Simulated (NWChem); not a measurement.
Species: CH$_{8}$AlP; SMILES of its parts P.[CH3][AlH2]

```xyz
11

Al    -0.8190     0.8281    -0.1018
H     -1.7776     0.7943     1.1869
H     -1.4947     0.5119    -1.5246
C      0.8377     1.9035    -0.0406
H      0.5866     2.9703    -0.1778
H      1.5506     1.6449    -0.8411
H      1.3658     1.8286     0.9246
P      0.0870    -1.5388     0.2393
H      0.7799    -1.8716     1.4319
H      1.0033    -2.0920    -0.6922
H     -0.8621    -2.5920     0.2486
```
Atoms are numbered in this order, from 1.

Computed with NWChem. Pople sets run with spherical d functions. STO-3G and 3-21G are far too small for this property and stand as cheap habits. Coordinates come from a PBE0/def2-SVP optimisation. Field at 589 nm.

### Question
Order these runs by computing time, cheapest first, and give rough ratios: B3LYP/def2-SVP; B3LYP/STO-3G; B3LYP/aug-cc-pVDZ.

### Answer
B3LYP/STO-3G (1), B3LYP/def2-SVP (5), B3LYP/aug-cc-pVDZ (50). Ratios are rough, from one shared machine; the cheapest took roughly 7 core-seconds. What differs between the cheapest and the dearest: isotropic polarisability (bohr³) 29.2 → 81.6; anisotropy (bohr³) 3.9 → 20.5.
